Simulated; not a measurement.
All-electron atom: Ar I in [Ne] 3s1 3p6 3d1 (not the ground configuration).

Method: non-relativistic Kohn-Sham, PW91, spin-unpolarised, spherical densities, point nucleus; computed with a radial shooting solver on a logarithmic mesh with Libxc functionals.

Energy parts (eV):
part                      energy
total                 -14326.594
kinetic                14310.058
electron-nucleus      -33949.902
Hartree                 6143.626
exchange-correlation    -830.376

Orbitals (lengths in bohr, moments of r in powers of bohr; <r^-3> diverges for s and p1/2):
orbital  occ.  eigenvalue (eV)   <r^-3>   <1/r>
1s          2        -3118.139        -   17.55
2s          2        -304.9114        -   3.525
2p          6        -240.1078    125.0   3.446
3s          1         -32.1177        -   1.011
3p          6         -17.7995    11.27  0.8789
3d          1          -0.6024  0.08450  0.2122

The highest occupied level is 3d at -0.602 eV. The electron density at the nucleus is 3833 e/bohr^3. Summed over all electrons, <r^2> = 98.97 bohr^2, which gives a Langevin (diamagnetic) susceptibility term of -78.4 x 10^-6 cm^3/mol. Virial ratio -V/T = 2.00116. The density falls to 0.001 e/bohr^3 at r = 3.72 bohr.

Cost: the calculation behind this needed 0.1 s on one thread (processor not recorded).
